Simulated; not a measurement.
The numbers below are computed, except where a source is named.
Correlation energies from several functionals, in hartree. Species: Bi [Hg] 6p3; O+ [He] 2s2 2p3; Rn [Rn]. Code: a radial shooting solver on a logarithmic mesh with Libxc functionals. Model: non-relativistic Kohn-Sham, exchange-only PBE, spin-polarised, spherical densities, point nucleus. Every spin shell is full or empty, so the densities are truly spherical. Functionals are evaluated on that one density, not self-consistently.

functional	Bi	O+	Rn
PW92	-8.6246	-0.45859	-8.9884
PZ	-8.6309	-0.45155	-8.9988
PBE	-5.0881	-0.18700	-5.3197
PBEsol	-5.6938	-0.22552	-5.9489
LYP	-4.4745	-0.20704	-4.6668
AM05	-8.1333	-0.40933	-8.4779
OP (B88)	-4.3832	-0.20828	-4.5763
SCAN	-5.1200	-0.18898	-5.3434
Tao-Mo	-4.9729	-0.16062	-5.2005

Cost: 3 timed runs behind this took 0.14 to 0.45 s of wall time each, on one thread (processor not recorded).
